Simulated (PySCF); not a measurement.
Excited states between 380 and 750 nm. Vertical TDDFT excitations of isolated species (PySCF; the level stands beside each; core orbitals frozen in the response), one conformer each, no solvent. Ions are computed without counter-ions or solvent.

1. `F/C([SiH3])=C/[SiH2]P`
2. `Cc1nccc([CH2+])c1`
3. `P1(CC1)C`
4. `C=N[SiH2]OC`
5. `C=Cc1nnc(C=O)s1`
6. `N#Cc1nncnc1[SiH3]`

**Question.** For which of them does the calculation put a singlet between 380 and 750 nm?

**Answer.** 2 and 6.

1. (B3LYP/def2-SVPD on a GFN2-xTB geometry) 238 nm (f 0.042); 201 nm (f 0.258); 197 nm (f 0.026); 195 nm (f 0.017); 187 nm (f 0.055).
2. (B3LYP/def2-SVPD on a GFN2-xTB geometry) 867 nm (f 0.004); 553 nm (f 0.022); 290 nm (f 0.000); 286 nm (f 0.002); 274 nm (f 0.088). S2 lies in the visible range (380 to 750 nm), at 553 nm, f = 0.022; light of that wavelength is green, and its complementary colour is purple; a Tamm–Dancoff triplet lies at 448 nm, without intensity as long as spin–orbit coupling is left out.
3. (B3LYP/def2-SVPD on a GFN2-xTB geometry) 192 nm (f 0.034); 186 nm (f 0.043); 185 nm (f 0.007); 180 nm (f 0.010); 175 nm (f 0.007).
4. (CAM-B3LYP/def2-SVPD on a GFN2-xTB geometry) 311 nm (f 0.000); 189 nm (f 0.014); 180 nm (f 0.011); 174 nm (f 0.020); 166 nm (f 0.111).
5. (CAM-B3LYP/def2-SVPD on a GFN2-xTB geometry) 341 nm (f 0.000); 320 nm (f 0.000); 274 nm (f 0.510); 240 nm (f 0.003); 231 nm (f 0.021). No computed singlet lies in the visible range (380 to 750 nm); the lowest, at 341 nm, stands 0.37 eV above its violet end (3.26 eV); a Tamm–Dancoff triplet lies at 434 nm, without intensity as long as spin–orbit coupling is left out.
6. (CAM-B3LYP/def2-SVPD on a GFN2-xTB geometry) 413 nm (f 0.004); 372 nm (f 0.002); 237 nm (f 0.050); 226 nm (f 0.055); 221 nm (f 0.057). S1 lies in the visible range (380 to 750 nm), at 413 nm, f = 0.0044; light of that wavelength is violet, and its complementary colour is yellow-green; a Tamm–Dancoff triplet lies at 539 nm, without intensity as long as spin–orbit coupling is left out.

Wall-clock times: TDDFT B3LYP/def2-SVPD (3 runs, 11 to 16 atoms), 8 to 73 s each; TDDFT CAM-B3LYP/def2-SVPD (3 runs, 12 to 13 atoms), 33 to 85 s each. They ran on one thread of various Arm Neoverse processors (where recorded). This isn't a like-for-like benchmark. Some hosts were shared, so the times are rough.
